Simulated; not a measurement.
Results of a calculation; reference values are marked as such.
Hs9+, 99 electrons, occupied as [Rn] 5f12 7f1 (not the ground configuration).

Code: a radial shooting solver on a logarithmic mesh with Libxc functionals. Model: Dirac Kohn-Sham, PBE, spin-unpolarised, spherical densities, point nucleus; open shells are shared between the two j in proportion to 2j + 1.

Energy parts (hartree):
part                        energy
total                  -42940.3853
kinetic                 59992.3689
electron-nucleus      -117215.3210
Hartree                 14931.3224
exchange-correlation     -648.7556

Orbitals (lengths in bohr, moments of r in powers of bohr; <r^-3> diverges for s and p1/2):
orbital      occ.  eigenvalue (hartree)      <r^2>      <r>  <r^-3>       <r^4>  small-component weight
1s1/2           2             -6418.230  0.0001581  0.01044       -   7.715e-08                1.90e-01
2s1/2           2             -1285.663   0.002267  0.04296       -   9.520e-06                4.63e-02
2p1/2           2             -1244.154   0.001494  0.03382       -   5.139e-06                4.65e-02
2p3/2           4             -918.3069   0.002648  0.04655   64330  0.00001386                3.59e-02
3s1/2           2             -344.6242    0.01492   0.1134       -   0.0003421                1.62e-02
3p1/2           2             -326.1807    0.01317   0.1055       -   0.0002817                1.61e-02
3p3/2           4             -248.0084    0.01917   0.1282   17170   0.0005763                1.30e-02
3d3/2           4             -221.5639    0.01409   0.1095    3103   0.0003496                1.29e-02
3d5/2           6             -207.6689    0.01562   0.1158    2132   0.0004209                1.22e-02
4s1/2           2             -100.1688    0.06736   0.2438       -    0.006493                6.23e-03
4p1/2           2             -91.57479    0.06597   0.2403       -    0.006373                6.12e-03
4p3/2           4             -69.62563    0.09051   0.2822    4946     0.01185                4.92e-03
4d3/2           4             -56.91322    0.08653   0.2741   868.0     0.01139                4.69e-03
4d5/2           6             -53.25133    0.09363   0.2854   575.9     0.01327                4.43e-03
4f5/2           6             -36.53452    0.08140   0.2653   154.7     0.01125                4.08e-03
4f7/2           8             -35.47371    0.08455   0.2707   141.1     0.01208                3.98e-03
5s1/2           2             -28.95763     0.2643   0.4859       -     0.09701                2.30e-03
5p1/2           2             -25.26662     0.2774   0.4967       -      0.1084                2.19e-03
5p3/2           4             -19.14545     0.3774   0.5799    1374      0.2005                1.71e-03
5d3/2           4             -13.93947     0.4318   0.6175   215.7      0.2728                1.48e-03
5d5/2           6             -13.04991     0.4676   0.6427   140.4      0.3199                1.38e-03
6s1/2           2              -8.96943      1.080   0.9863       -       1.606                6.93e-04
6p1/2           2              -7.66165      1.227    1.050       -       2.093                6.12e-04
5f5/2     5.14286              -6.97404     0.6614   0.7559   27.18      0.7111                9.81e-04
5f7/2     6.85714              -6.79379     0.6888   0.7715   24.42      0.7711                9.46e-04
6p3/2           4              -6.28992      1.669    1.226   305.0       3.841                4.63e-04
7f5/2    0.428571              -1.78872      13.47    3.472   1.864       243.0                9.80e-05
7f7/2    0.571429              -1.77616      13.66    3.495   1.738       249.9                9.76e-05

The highest occupied level is 7f7/2 at -48.332 eV. The density falls to 0.001 e/bohr^3 at r = 4.50 bohr.

Run time: the calculation behind this took 0.2 s of wall time on one thread (processor not recorded).
